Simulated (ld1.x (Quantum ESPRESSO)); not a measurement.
**actinium (Ac): variants of one TM potential**

Base potential:

* Element: Ac
* Generator: ld1.x (Quantum ESPRESSO) 7.5
* Type: norm-conserving Troullier–Martins (Kleinman–Bylander form)
* Functional: PW91
* Relativity: fully relativistic
* Frozen core: [Xe] 4f14 5d10
* Valence charge: 11
* Reference configuration: 6s2 6p6 6d1 7s2 7p0
* Partial waves: 6s (bound): rc 2.15 bohr; 6d (bound): rc 4.05 bohr; 5f channel at 0.2 Ry: rc 3.90 bohr; 6p (bound): rc 2.85 bohr
* Local potential: the p channel
* Core correction: none

Open shells are filled in proportion to 2j + 1 (rel_dist='average').

Occupied shells without a wave of their own: 7s. They enter only through the test configuration that unscreens the potential.

Cutoffs, loose and tight: the cutoffs (Ry, on a coarse ladder) from which the occupation-weighted sum of valence levels, in a spherical-Bessel basis at the reference potential, stays within 10 and 1 mRy of its value at 400 Ry. They do not see the model core or the augmentation charge, which bear on the density cutoff. Test errors are all-electron minus pseudo excitation energies from the reference, over the configurations 6s2 6p6 6d1 7s1 7p0; 6s2 6p6 6d1 7s0 7p0; 6s2 6p6 6d0 7s0 7p0; 6s2 6p6 6d1 7s0 7p1; 6s2 6p5 6d1 7s2 7p0; 6s2 6p6 6d1 7s1.5 7p0; 6s2 6p6 6d0 7s2 7p0. A dash means not determined; rows that change the core or the reference have their own tests. The largest error is taken over the tests solved by every variant that gives reliable tests at all: 6s2 6p6 6d0 7s0 7p0; 6s2 6p6 6d0 7s2 7p0; 6s2 6p6 6d1 7s0 7p0.

A true bound ghost makes a file unfit for plane-wave use even where its test errors are small: the radial tests pick states by their node count and pass the ghost by.

Cutoffs are not given where the Bessel-basis levels miss the radial ones by over 6 mRy, ghosts where they miss by over 20 mRy; a channel whose overlap is not positive is not tested.

On the changes marked as counting shells twice: ld1.x takes every shell without a wave as core, so the model core holds the marked electrons as well and exchange and correlation see them twice. This cancels in the reference configuration, but the file is broken for other ones, and its errors say nothing about a proper core correction.

```tsv
change	outcome	cutoff, loose	cutoff, tight	bound ghosts	largest test error (meV)
base	generated, misses its reference levels by 4.94 eV	–	–	not determined	-8225
functional LDA (PZ)	generated, misses its reference levels by 4.99 eV	–	–	not determined	-8602
wave 6d (bound): rc 4.05 bohr becomes 6d (bound): rc 5.98 bohr	generated, misses its reference levels by 8.49 eV	–	–	not determined	-5209
wave 6s (bound): rc 2.15 bohr becomes 6s (bound): rc 1.40 bohr	generated, misses its reference levels by 27.97 eV	–	–	not determined	7 of 7 tests not solved or not reliable (2 of them converged, to errors over 20 eV)
wave 5f channel at 0.2 Ry: rc 3.90 bohr becomes 5f channel at 0.2 Ry: rc 5.30 bohr	generated, misses its reference levels by 4.94 eV	–	–	not determined	-8225
wave 5f channel at 0.2 Ry: rc 3.90 bohr becomes 5f channel at 5.27 Ry: rc 3.90 bohr	generated, misses its reference levels by 4.94 eV	–	–	not determined	-8225
core correction a·sin(br)/r model core inside 0.92 bohr (7s counted twice)	generated, misses its reference levels by 4.93 eV	–	–	not determined	-9224
all radii scaled by about 0.96 (s 2.06, p 2.74, d 3.88, f 3.74 bohr)	generated, misses its reference levels by 4.84 eV	–	–	not determined	-6654
local potential the s channel	failed: the pseudo-atom did not reach self-consistency	–	–	–	–
local potential all-electron potential smoothed inside 2.40 bohr (lloc = -1)	generated	35 Ry	50 Ry	f5/2	-4.7
```

Q: What comes out with this change to the base: wave 6p (bound): rc 2.85 bohr becomes 6p (bound): rc 4.34 bohr?

A: outcome: generated, misses its reference levels by 19.54 eV; bound ghosts: not determined; largest test error (meV): +7353.

Q: What comes out with this change to the base: type ultrasoft; waves now 6s (bound): rcut 2.00, rcutus 2.15 bohr; 7s (bound): rcut 2.00, rcutus 2.15 bohr; 6p (bound): rcut 2.55, rcutus 2.85 bohr; 7p (bound): rcut 2.55, rcutus 2.85 bohr; 6d (bound): rcut 3.50, rcutus 4.05 bohr; 6d channel at 0.85 Ry: rcut 3.50, rcutus 4.05 bohr; 5f channel at 0.2 Ry: rcut 3.40, rcutus 3.90 bohr; 5f channel at 1.35 Ry: rcut 3.40, rcutus 3.90 bohr; local potential all-electron potential smoothed inside 3.45 bohr (lloc = -1); augmentation built from norm-conserving waves at rcut, not smoothed further?

A: outcome: failed: chargeps: negative rho. Cause: the pseudo-density turned negative during the self-consistent test, most likely because a state had been found with a wrong node count and its wave set to zero before.

Cost: 12 timed runs behind this (2 unconverged or failed) lasted 1.4 to 16 s of wall time each (median 6.8 s), on one thread (processor not recorded).
